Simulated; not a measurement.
H4Sn, charge -1, doublet, at the geometry of the source list (a state made from the parent by changing its charge; the spin is typed, not shown lowest) (all electrons, no relativity) (a gas-phase anion, which may not be bound at this level). Base run: HF/STO-3G.

Geometry (Å):
```xyz
5

Sn    -0.0004    -0.0024     0.0005
H     -1.0760     1.1268    -0.5016
H      0.2457    -1.0896    -1.1994
H     -0.5884    -0.7612     1.3279
H      1.4191     0.7265     0.3726
```
Charge -1, spin multiplicity 2.
Orbitals are unrestricted.
All else is at the program's defaults.
Base energy -5965.14596 Eh.

Each row names what was changed in the base input (with any setting that the change needs).

| change | ΔE vs base (kcal/mol) | <S^2> |
|---|---|---|
| base | 0.000 | 0.762 |
| charge = 0; multiplicity = 1 | ? | 0.000 |
| charge = -1; multiplicity = 4; reference = restricted open-shell | 251.3 | 3.750 |
| reference = restricted open-shell | 1.02 | 0.750 |
| charge = 1; multiplicity = 2; reference = restricted open-shell | ? | 0.750 |
| charge = -1; multiplicity = 4 | 249.4 | 3.770 |
| charge = -2; multiplicity = 1 | 526.6 | 0.000 |
| charge = 1; multiplicity = 2 | -71.5 | 0.762 |
| charge = 0; multiplicity = 3 | -30.59 | 2.007 |
| charge = -1; multiplicity = 6 | ? | ? |

**Question.** What belongs in the gaps?

**Answer.** 
- charge = 0; multiplicity = 1, ΔE vs base (kcal/mol): -296.7
- charge = 1; multiplicity = 2; reference = restricted open-shell, ΔE vs base (kcal/mol): -69.7
- charge = -1; multiplicity = 6, ΔE vs base (kcal/mol): 481.4
- charge = -1; multiplicity = 6, <S^2>: 8.774

All states are at the same geometry, so the differences are vertical. Another spin state of an ion may lie lower. Anions depend strongly on diffuse functions, and one that lies above the neutral species isn't bound at this level. A row whose <S^2> is well above S(S+1) is a mixture of spin states.
